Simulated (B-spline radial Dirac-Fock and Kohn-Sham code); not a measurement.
**X-ray form factors of polonium in several charge states**

The computed values come from a radial finite-basis atomic code: Dirac-Fock orbitals of the configuration average with a finite nucleus.

Configurations: Po⁸⁺ [Xe] 4f14 5d8; Po⁹⁺ [Xe] 4f14 5d7; Po¹⁰⁺ [Xe] 4f14 5d6; Po¹²⁺ [Xe] 4f14 5d4; Po¹⁴⁺ [Xe] 4f14 5d2; Po¹⁷⁺ [Kr] 4d10 4f14 5s2 5p5. The first column is f₀ of Po⁸⁺, the others are differences from it.

```tsv
s (Å⁻¹)	Po⁸⁺	Δ Po⁹⁺	Δ Po¹⁰⁺	Δ Po¹²⁺	Δ Po¹⁴⁺	Δ Po¹⁷⁺
0	76.000	-1.000	-2.000	-4.000	-6.000	-9.000
0.05	75.551	-0.967	-1.937	-3.881	-5.832	-8.771
0.1	74.241	-0.874	-1.756	-3.542	-5.351	-8.112
0.15	72.180	-0.735	-1.486	-3.031	-4.622	-7.106
0.2	69.524	-0.571	-1.165	-2.416	-3.736	-5.870
0.25	66.459	-0.402	-0.833	-1.770	-2.796	-4.537
0.3	63.169	-0.248	-0.525	-1.161	-1.894	-3.229
0.35	59.819	-0.120	-0.267	-0.637	-1.102	-2.049
0.4	56.536	-0.025	-0.070	-0.226	-0.465	-1.064
0.45	53.412	+0.038	+0.062	+0.065	+0.001	-0.304
0.5	50.498	+0.073	+0.138	+0.243	+0.304	+0.228
0.6	45.362	+0.082	+0.167	+0.342	+0.514	+0.708
0.7	41.066	+0.052	+0.111	+0.249	+0.407	+0.667
0.8	37.413	+0.018	+0.042	+0.108	+0.199	+0.404
0.9	34.215	-0.006	-0.010	-0.006	+0.016	+0.123
1	31.347	-0.018	-0.036	-0.069	-0.096	-0.080
1.1	28.749	-0.020	-0.042	-0.089	-0.140	-0.186
1.2	26.398	-0.017	-0.037	-0.082	-0.135	-0.212
1.4	22.438	-0.007	-0.016	-0.038	-0.070	-0.140
1.6	19.442	0.000	0.000	-0.003	-0.011	-0.044
```
